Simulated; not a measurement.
Reactions of `C[CH2][Al]([F])[Br]`.

Computed with an electronic-structure code on PBE0-D4/def2-TZVP structures; ΔE is electronic, products minus reactants. CCSD(T)/CBS is the MP2 limit (def2-TZVPP, def2-QZVPP) plus CCSD(T) − MP2 in def2-TZVPP, frozen cores. This one scheme is used for every species. DFT in def2-TZVPP. def2 core potentials past Kr. For Br, Sn outer-core shells are correlated without core-valence functions, which leaves a few kJ/mol of doubt a bond. Scalar relativity is left out up to krypton. Each species was taken in one conformer, which may not be the lowest. Close contacts that the SMILES don't draw, and that count in the energies: Br···B 2.46 Å in `CBC(Cl)Br`.

```tsv
reaction	CCSD(T)/CBS(def2) (kJ/mol)
`C[CH2][Al]([F])[Br]` + CH₄ → `C[CH2][Al]([CH3])[F]` + HBr	?
`C[CH2][Al]([F])[Br]` + H₂ → `C[CH2][AlH][Br]` + H–F	168
`C[CH2][Al]([F])[Br]` + `C[NH][SnH]([F])[Cl]` → `CC[N](C)[SnH]([F])[Cl]` + `[F][AlH][Br]`	49
`C[CH2][Al]([F])[Br]` → `[F][AlH][Br]` + `C=C`	141
`C[CH2][Al]([F])[Br]` + HCl → `C[CH2][Al]([Cl])[Br]` + H–F	18
`C[CH2][Al]([F])[Br]` + `[OH][Sn]([OH])([OH])[OH]` → `C[CH2][Al]([OH])[F]` + `[OH][Sn]([OH])([OH])[Br]`	-49
`C[CH2][Al]([F])[Br]` + H–F → `C[CH2][Al]([F])[F]` + HBr	?
`C[CH2][Al]([F])[Br]` + H–F → `[F][Al]([F])[Br]` + `CC`	-177
`C[CH2][Al]([F])[Br]` + `CBC([SiH3])Cl` → `C[CH2][Al]([F])[SiH3]` + `CBC(Cl)Br`	216
`C[CH2][Al]([F])[Br]` + `N[SiH2][SiH2]F` → `C[CH2][AlH][Br]` + `N[SiH](F)[SiH2]F`	?
```

Question: Fill in the missing values. (Estimate.)

Answer: Computed: `C[CH2][Al]([F])[Br]` + CH₄ → `C[CH2][Al]([CH3])[F]` + HBr: +173.8 kJ/mol; `C[CH2][Al]([F])[Br]` + H–F → `C[CH2][Al]([F])[F]` + HBr: -18.1 kJ/mol; `C[CH2][Al]([F])[Br]` + `N[SiH2][SiH2]F` → `C[CH2][AlH][Br]` + `N[SiH](F)[SiH2]F`: +38.0 kJ/mol.

Largest T1 diagnostic: 0.015, for `[OH][Sn]([OH])([OH])[OH]`.

Wall-clock times of runs on species here (2 to 16 atoms): PBE0-D4/def2-TZVPP single point (24 runs), 0.05 to 9.6 s each on 2 to 4 threads, plus one NVIDIA H100 GPU for one of the runs; CCSD(T)/def2-TZVPP single point (24 runs), 0.1 s to 12 min each on 2 to 4 threads, plus one NVIDIA H100 GPU for one of the runs. They ran on various AMD EPYC and Arm Neoverse processors (where recorded). Some hosts and some GPUs were shared, so the times are rough. The program was a development build.
